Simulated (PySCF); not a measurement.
## Dy(OCH3)3 at several levels of theory

Computed with PySCF 2.14.0 (density fitting, no spin-orbit coupling) at the geometry relaxed with B3LYP:

```xyz
16
Dy(OCH3)3 (singlet in the valence; each metal's 4f electrons, 9 of them, lie in its core potential, out of spins and levels)
Dy    0.0000    0.0000   -0.0127
O     2.0665    0.0041   -0.0018
C     3.4541   -0.0007    0.0106
H     3.8756    0.2997   -0.9701
H     3.8637    0.7032    0.7634
H     3.8654   -1.0037    0.2451
O    -1.0368    1.7876   -0.0018
C    -1.7265    2.9917    0.0106
H    -2.1973    3.2065   -0.9701
H    -2.5408    2.9945    0.7634
H    -1.0635    3.8493    0.2451
O    -1.0297   -1.7917   -0.0018
C    -1.7277   -2.9910    0.0106
H    -1.6783   -3.5062   -0.9701
H    -1.3229   -3.6977    0.7634
H    -2.8019   -2.8457    0.2451
```

```csv
level,basis,state,HOMO (eV),gap (eV),charge on Dy1 (e),population of f-type functions on Dy1 (polarisation alone where 4f lies in the core),dipole about the centre of mass (D),largest force component (eV/Å)
B3LYP,"Dy lcecp-1-SVP with ECP55, O def2-SVP, C def2-SVP, H def2-SVP",singlet,-6.69,4.87,1.15,0.08,0.07,0.01
PBE,the same,singlet,-5.42,3.20,1.01,0.08,0.07,0.26
wB97X,the same,singlet,-9.35,9.70,1.23,0.09,0.07,0.09
CAM-B3LYP,the same,singlet,-8.34,7.57,1.19,0.08,0.07,0.08
BLYP,the same,singlet,-5.30,3.06,0.97,0.08,0.07,0.27
```

In the lcecp rows the 4f levels are missing from HOMO and gap, and the state counts the valence alone.

Charges are Mulliken's, which hang on the basis. The relaxation used the grid (50, 194), these runs (75, 302) or, all-electron (x2c bases, spin-free X2C Hamiltonian), (99, 590).

Q: What does B3LYP with Dy lcecp-1-TZVP with ECP55, O def2-TZVP, C def2-TZVP, H def2-TZVP give here?

A: state singlet, HOMO (eV) -6.86, gap (eV) 4.98, charge on Dy1 (e) 1.62, population of f-type functions on Dy1 (polarisation alone where 4f lies in the core) 0.09, dipole about the centre of mass (D) 0.07, largest force component (eV/Å) 0.61. Time: 49 s on 4 threads of Arm Neoverse V1 (shared host), from free ions and atoms.

In the first row's basis the gap widens with exact exchange: 3.1 to 3.2 eV for BLYP, PBE (none); 4.9 eV for B3LYP (a fixed share); 7.6 to 9.7 eV for CAM-B3LYP, wB97X (rising or full at long range).

A frequency check found unstable modes (3, the lowest at -34 cm⁻¹), so the relaxed geometry is a saddle point, or these are noise. An lcecp potential fixes the number of 4f electrons, so in runs with it no electron can move into or out of that shell.
